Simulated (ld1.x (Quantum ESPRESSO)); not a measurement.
## Before and after: TM potential for neptunium

Np, norm-conserving Troullier–Martins (Kleinman–Bylander form), made with ld1.x (Quantum ESPRESSO) 7.5 (PBEsol, scalar-relativistic). Core [Xe] 4f14 5d10, reference 5f4 6s2 6p6 6d1 7s2 7p0. Waves: 6p (bound): rc 2.60 bohr; 6d (bound): rc 3.10 bohr; 5f (bound): rc 1.85 bohr; 6s (bound): rc 1.45 bohr. Local part: the s channel. Core correction: none.

Occupied shells without a wave of their own: 7s. They enter only through the test configuration that unscreens the potential.

Change: core correction a·sin(br)/r model core inside 1.72 bohr (7s counted twice).

Cutoffs: the cutoffs (Ry, on a coarse ladder) from which the occupation-weighted sum of valence levels, in a spherical-Bessel basis at the reference potential, stays within 10 and 1 mRy of its value at 400 Ry; they do not see the model core or the augmentation charge, which bear on the density cutoff. Errors are all-electron minus pseudo energies relative to the spin-unpolarised reference configuration.

Predict the effect on cutoff, ghosts and configuration errors.

The potential gets neither clearly harder nor softer (90 Ry and 110 Ry → 90 Ry and 110 Ry); of the 7 tests that both files solve, the error grows in 5 and shrinks in 1 by more than 15 % and 0.3 meV (median size 89.6 → 190.8 meV); neither file shows a bound ghost. In the changed file ld1.x takes every shell without a wave as core, so the model core holds the 7s electrons as well and exchange and correlation see them twice. This cancels in the reference configuration, but the file is broken for other ones, and its errors say nothing about a proper core correction. A model core, the more so a compact one, raises the density cutoff, which this test does not measure.

```csv
quantity,base,changed
"cutoff, loose",90 Ry,90 Ry
"cutoff, tight",110 Ry,110 Ry
bound ghosts,none,none
"largest miss of a reference level, eV",0.07,0.07
"error for 5f4 6s2 6p6 6d1 7s1 7p0, meV [ΔE 6.86 eV]",-90,-212
"error for 5f4 6s2 6p6 6d1 7s0 7p0, meV [ΔE 19.09 eV]",-229,-801
"error for 5f4 6s2 6p6 6d0 7s0 7p0, meV [ΔE 37.41 eV]",-315,-1308
"error for 5f4 6s2 6p6 6d1.5 7s1.5 7p0, meV [ΔE 1.04 eV]",-34,-36
"error for 5f4 6s2 6p6 6d0 7s2 7p0, meV [ΔE 5.41 eV]",-8.2,-67
"error for 5f3 6s2 6p6 6d1 7s2 7p0, meV [ΔE 9.63 eV]",+118,+67
"error for 5f4 6s2 6p6 6d1 7s0 7p2, meV [ΔE 6.83 eV]",-59,-191
s: phases at 3.36 bohr within 0.05 rad from the reference energy up to (Ry; the scan ends near 5),-0.3,-0.3
p: phases at 3.36 bohr within 0.05 rad from the reference energy up to (Ry; the scan ends near 5),0.2,0.2
d: phases at 3.36 bohr within 0.05 rad from the reference energy up to (Ry; the scan ends near 5),1.8,1.8
f: phases at 3.36 bohr within 0.05 rad from the reference energy up to (Ry; the scan ends near 5),1.3,1.3
```

Base: The 7s level has no wave, so the channel is fitted at the deeper level alone: the likely source of the large errors.

Timing: of two timed runs behind this, the shorter needed 2.2 s of wall time and the longer 4 s, on one thread (processor not recorded).
